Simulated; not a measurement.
Saddle point of C$_{2}$H$_{7}$GaS, closed shell (C₂H₇GaS ([CH3][Ga]([CH3])[SH]) → C₂H₅Ga ([CH2][Ga][CH3]) + H₂S (still joined by a long Ga–S bond); bonds formed: S2–H4; bonds broken: C3–H4; bonds weakened to dative contacts: Ga1–S2), PBE0-D4/def2-TZVP structure:

```csv
atom,x (Å),y (Å),z (Å)
Ga1,-0.0860,0.5249,0.0930
S2,1.8389,-1.1047,-0.4696
C3,0.5632,0.4723,1.8119
H4,1.3256,-0.9476,0.8874
C5,-1.3920,0.4444,-1.3471
H6,1.0537,-2.1758,-0.6681
H7,1.6355,0.6206,1.9428
H8,-0.0128,0.8803,2.6404
H9,-0.9322,0.7742,-2.2800
H10,-1.7497,-0.5781,-1.4817
H11,-2.2445,1.0896,-1.1289
```

Energies are electronic, without zero-point energy. Barriers and step energies count from the start structure reached by relaxing down the imaginary mode; all methods use the PBE0-D4 structures, on which another method's saddle can fall below an end. Computed with an electronic-structure code (basis: def2-TZVPP, with def2-QZVPP for the basis limit); correlated methods freeze the cores. Filled d shells of the heavier atoms are correlated. The def2 sets are not built for correlating such inner shells, so the correlated values are less sure here. B3LYP uses VWN-RPA correlation. Extrapolation: Hartree–Fock as exp(−7.88 √X), correlation as X^−2.97.

| method | barrier (eV) | step energy (eV) |
| --- | --- | --- |
| SPW92 | 2.792 | 2.887 |
| PBE-D4 | 2.921 | 2.923 |
| BLYP-D4 | 2.952 | 2.858 |
| r2SCAN-D4 | 3.130 | 3.066 |
| B97M-V | ? | 3.099 |
| PBE0-D4 | 3.207 | 3.128 |
| B3LYP-D4 | ? | 3.033 |
| r2SCAN0-D4 | 3.324 | 3.202 |
| BHLYP-D4 | 3.509 | 3.250 |
| CAM-B3LYP-D4 | ? | 3.133 |
| wB97X-V | 3.434 | 3.207 |
| wB97M-V | 3.325 | 3.118 |
| B2PLYP | 3.245 | 3.065 |
| PBE-QIDH | 3.365 | 3.221 |
| RPA on PBE | 3.189 | 2.978 |
| HF | 3.990 | 3.498 |
| MP2 | 3.242 | 3.088 |
| CCSD | 3.421 | 3.144 |
| CCSD(T) | 3.271 | 3.058 |

(1) Fill in the withheld barriers. (An estimate is asked for; the value comes from the calculation.)

The T1 diagnostic stays at or below 0.015. The restricted Hartree–Fock reference is unstable towards an unrestricted one at one or more of these structures.

Results:

(1) By the calculation: B3LYP-D4 3.188; B97M-V 3.217; CAM-B3LYP-D4 3.351 eV. Each is the energy of the saddle less that of the start structure, by the same method.

For comparison, the barrier by CCSD(T) at an estimated basis limit (MP2 extrapolated from triple and quadruple zeta, plus CCSD(T) − MP2 in triple zeta) is 3.247 eV.

Labels in which every atom is bracketed show which atoms are joined, not bond orders.

For scale, one of the runs: CCSD(T)/def2-TZVPP, 250 basis functions, launched by `dft run in.yaml --threads 8 --pin off --events-out ev --progress --plain --max-ram 19148MiB`. Time: 100 s of wall clock on 8 CPU threads of an Arm Neoverse V1; the host was shared. Peak host memory: 5.2 GiB.
